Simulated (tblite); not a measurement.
C8H13BO.
Numbering: `[CH3:1][B:2]([CH3:3])[C@:4]12[CH2:5][C:6](=[O:7])[C@H:8]([CH2:9]1)[CH2:10]2` (hydrogens: H11, H12, H13 on C1; H14, H15, H16 on C3; H17, H18 on C5; H19 on C8; H20, H21 on C9; H22, H23 on C10)

Cartesian coordinates in Å at the GFN2-xTB level; atoms count from 1:
```
atom  x, y, z in Å
C1    -1.8735    1.6954    0.0691
B2    -1.3455    0.2155   -0.0301
C3    -2.3488   -0.9923   -0.1448
C4     0.2062   -0.0638   -0.0035
C5     1.0571    0.5299   -1.1458
C6     2.4315    0.0702   -0.6761
O7     3.4973    0.2462   -1.1965
C8     2.0894   -0.6569    0.5985
C9     0.8628   -1.4611    0.1257
C10    1.0863    0.3362    1.2136
H11   -2.5285    1.8095    0.9323
H12   -1.0956    2.4503    0.1464
H13   -2.4883    1.9410   -0.7963
H14   -3.3951   -0.7031   -0.1952
H15   -2.1272   -1.5982   -1.0226
H16   -2.2348   -1.6648    0.7050
H17    1.0029    1.6161   -1.2135
H18    0.8140    0.1147   -2.1239
H19    2.9009   -1.0994    1.1678
H20    0.9752   -2.0562   -0.7791
H21    0.4325   -2.0657    0.9201
H22    0.6811   -0.0129    2.1604
H23    1.3955    1.3764    1.2987
```

Level: GFN2-xTB in tblite, geometry and Hessian alike; calculated harmonic values, unscaled, isolated species. Against measured fundamentals such values can be off by several per cent, at times by over 20. One conformer, not necessarily the lowest. The optimisation stopped once no atom felt more than 0.01 eV/Å.

Lowest wavenumbers of the output (negative numbers stand for imaginary wavenumbers):
```
mode    cm-1
  1     -41.3
  2      25.9
  3      62.2
  4      97.0
  5     120.0
  6     161.8
  7     241.0
  8     332.6
  9     373.3
 10     438.1
 11     468.8
 12     476.7
 13     493.7
 14     593.0
 15     623.8
```

Problem. Is this structure a minimum?

Solution. Not by this Hessian. 1 mode is imaginary beyond 20i (41i cm⁻¹), so at this level the point lies at or near a first-order saddle. The curvature is small, so loose convergence or finite differences may be the whole cause.

Problem. Which atoms move in the imaginary mode?

Solution. 41i: H13 (methyl hydrogen) 26 %, H11 (methyl hydrogen) 25 %, H16 (methyl hydrogen) 11 %, H15 (methyl hydrogen) 11 %. These are shares of the mass-weighted motion.

Problem. What is the remedy?

Solution. Step along that mode in both directions, optimise again with tighter thresholds and repeat the frequencies. The zero-point energy of this point (120.6 kcal/mol) counts the 62 real modes alone, and thermal corrections from it aren't those of a minimum.

Time and hardware: the GFN2-xTB harmonic vibrations run behind this (23 atoms in its input) took 1.7 s of wall time on one thread of Arm Neoverse N1, with a peak memory of 0.18 GiB. The host was shared, so the time is rough.
